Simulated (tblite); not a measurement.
Computed values, GFN2-xTB/tblite, gas phase, harmonic and unscaled. The method is semi-empirical: single wavenumbers can be off by several per cent or more. Modes of hydrogen on phosphorus and silicon can be 10 to 20 % off. One conformer each. Thermal functions are those of the rigid rotor and harmonic oscillator, without mixing of conformers.

Problem. Order these by their zero-point energy, highest first (kJ/mol).
A. `C=CCS(=O)(=O)Cl`
B. `C#CC#CCC#CC#C`
C. `C#CCPCCC`
D. `C1C[SiH]1N(C)C`
E. `CCC1=CPCC1`

Solution. E (398.5), C (387.9), D (373.4), B (216.4), A (207.3).

```
         SMILES  atoms  mass (u)  symmetry number  modes under 300 cm⁻¹  ZPE (kJ/mol)  S translation (J/(mol K))  S rotation  S vibration      S     Cp
     CCC1=CPCC1     18    114.06                1                     5         398.5                      167.9       117.9         82.5  368.3  132.8
       C#CCPCCC     18    114.06                1                     8         387.9                      167.9       120.8        116.2  404.9  150.2
 CN(C)[SiH]1CC1     17    101.07                1                     7         373.4                      166.4       114.5         94.6  375.6  136.2
  C#CC#CCC#CC#C     13    112.03                2                     8         216.4                      167.7       119.9        122.0  409.6  155.4
C=CCS(=O)(=O)Cl     12    139.97                1                     5         207.3                      170.5       119.0         92.6  382.1  125.8
```

Entropies and Cp are for 298.15 K and 1 bar.

Run times: of two of the runs behind this (GFN2-xTB harmonic vibrations; inputs of 17 to 18 atoms), the shorter took 0.58 s of wall time and the longer 0.84 s, on one thread of Arm Neoverse N1 or Arm Neoverse V1. The hosts were shared with other jobs, which can slow a run.
